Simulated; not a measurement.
Results of a calculation; reference values are marked as such.
Bh3+, configuration [Rn] 5f14 6d3 7p1 (not the ground configuration). Level of theory: scalar-relativistic Kohn-Sham, r2SCAN, spin-unpolarised, spherical densities, finite nucleus; meta-GGA in the generalised Kohn-Sham scheme; Fermi nuclear charge, rms radius 5.97 fm (estimated from 0.836 A^(1/3) + 0.57 fm) (a radial shooting solver on a logarithmic mesh with Libxc functionals).

Local quantities along the radius. ELF = 1/(1 + alpha^2) is the electron localisation function; alpha = (tau - tau_W)/tau_unif compares the Pauli kinetic energy density with that of the uniform gas; s = |grad rho|/(2 (3 pi^2)^(1/3) rho^(4/3)) is the reduced gradient. tau is taken from the large components.

| r (bohr) | ELF | alpha | s |
|---|---|---|---|
| 0.0004679 | 1.000 | 0.01172 | 1.380 |
| 0.0006444 | 1.000 | 0.01392 | 1.173 |
| 0.0008803 | 1.000 | 0.01699 | 1.012 |
| 0.001212 | 1.000 | 0.02167 | 0.8873 |
| 0.001656 | 0.999 | 0.02889 | 0.8005 |
| 0.002281 | 0.998 | 0.04143 | 0.7440 |
| 0.003116 | 0.996 | 0.06398 | 0.7188 |
| 0.004291 | 0.988 | 0.1113 | 0.7225 |
| 0.005862 | 0.955 | 0.2163 | 0.7509 |
| 0.008073 | 0.814 | 0.4783 | 0.7819 |
| 0.01103 | 0.496 | 1.008 | 0.7314 |
| 0.01519 | 0.335 | 1.410 | 0.4966 |
| 0.02075 | 0.504 | 0.9928 | 0.2972 |
| 0.02858 | 0.732 | 0.6051 | 0.3238 |
| 0.03904 | 0.692 | 0.6665 | 0.4470 |
| 0.05376 | 0.387 | 1.259 | 0.4265 |
| 0.07345 | 0.466 | 1.071 | 0.2004 |
| 0.1011 | 0.698 | 0.6576 | 0.2998 |
| 0.1382 | 0.434 | 1.142 | 0.4208 |
| 0.1903 | 0.463 | 1.077 | 0.1603 |
| 0.26 | 0.707 | 0.6437 | 0.3311 |
| 0.358 | 0.352 | 1.356 | 0.5189 |
| 0.493 | 0.522 | 0.9563 | 0.2056 |
| 0.6735 | 0.609 | 0.8007 | 0.3876 |
| 0.9276 | 0.459 | 1.085 | 0.4913 |
| 1.267 | 0.529 | 0.9427 | 0.6102 |
| 1.745 | 0.364 | 1.322 | 0.9843 |
| 2.384 | 0.104 | 2.938 | 1.281 |
| 3.283 | 0.101 | 2.980 | 1.567 |
| 4.485 | 0.076 | 3.486 | 3.374 |
| 6.177 | 0.007 | 12.27 | 11.41 |
| 8.438 | 0.000 | 149.4 | 61.34 |

On this mesh the ELF has minima near r = 0.015, 0.063, 0.16, 0.42, 0.93 bohr, which separate the shells, and maxima near 0.034 (0.75), 0.10 (0.70), 0.26 (0.71), 0.57 (0.65), 1.3 (0.53), 3.8 (0.11).

Timing: the calculation behind this needed 0.23 s of wall time on one thread of Arm Neoverse N1. The host was shared with other jobs, which can slow a run.
